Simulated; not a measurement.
A nudged elastic band was laid between two geometries of CH₈AlN₃ (13 atoms, charge 0, multiplicity 1).

These are results of RKS PBE-D4/def2-SVP, not measurements.

- movable images: 5
- climbing image: yes
- spring: 5.0 eV/Å²
- optimiser: quadratic models (default)
- start path: IDPP
- force threshold: 0.05 eV/Å
- iteration limit: 60
- end points: relaxed

First end point:

```xyz
13
Properties=species:S:1:pos:R:3
N -2.098 0.295 0.574
C -0.985 -0.634 0.940
Al 0.658 -0.200 -0.089
N 0.844 -0.805 -1.767
N 1.753 1.102 0.480
H -1.804 1.268 0.742
H -2.268 0.246 -0.441
H -1.339 -1.675 0.770
H -0.836 -0.572 2.040
H 1.548 -0.509 -2.446
H 0.288 -1.564 -2.167
H 1.739 1.488 1.426
H 2.521 1.525 -0.046
```

Last end point:

```xyz
13
Properties=species:S:1:pos:R:3
N -2.099 0.295 0.572
C -0.986 -0.634 0.939
Al 0.658 -0.200 -0.088
N 0.842 -0.803 -1.768
N 1.756 1.100 0.482
H -1.806 1.268 0.741
H -2.268 0.246 -0.442
H -1.339 -1.675 0.770
H -0.837 -0.571 2.040
H 0.285 -1.560 -2.168
H 1.547 -0.507 -2.446
H 1.744 1.486 1.428
H 2.523 1.521 -0.046
```

(1) Which bonds break or form, and what moves?

(2) Give the energies along the band, and the barrier.

(3) What is the geometry of the highest image?

(4) What are the harmonic wavenumbers there?

The band took 16 iterations and of the order of 6 core-minutes.

Results:

(1) No bond is made or broken. The dihedral N5–Al3–N4–H10 goes from 3 to 178°. The two ends are copies of one structure, up to a mirror image or an exchange of like atoms.

(2) The run converged. The highest image is number 3 of 0 to 6, 18.5 kJ/mol above the ends, which have the same energy within 2 meV. A vibrational analysis at the climbing image gives one clearly imaginary mode, 260i cm⁻¹: a first-order saddle point.

```csv
image,path coordinate (Å),energy (kJ/mol),dihedral N5–Al3–N4–H10 (°)
0,0.00,0.0,3
1,1.07,0.4,-1
2,2.14,6.1,-26
3,3.22,18.5,-71
4,4.54,2.5,-158
5,5.86,0.6,175
6,7.19,0.0,178
```

(3) 
```xyz
13
Properties=species:S:1:pos:R:3
N -2.242 0.350 0.026
C -1.171 -0.155 0.931
Al 0.607 -0.166 0.042
N 0.601 -0.538 -1.739
N 2.112 0.302 0.891
H -2.070 1.344 -0.183
H -2.145 -0.120 -0.886
H -1.453 -1.180 1.265
H -1.186 0.444 1.869
H 0.724 0.192 -2.447
H 1.026 -1.395 -2.105
H 2.181 0.511 1.891
H 3.037 0.378 0.460
```

(4) 260i, 43, 88, 173, 200, 265, 289, 309, 400, 412, 544, 570, 618, 644, 753, 828, 869, 1013, 1034, 1175, 1323, 1370, 1473, 1480, 1585, 2943, 3001, 3372, 3452, 3478, 3485, 3560, 3579 cm⁻¹.

Time of the run: 2.9 min on 2 threads of Arm Neoverse V1 (shared host), peak memory 0.16 GiB.
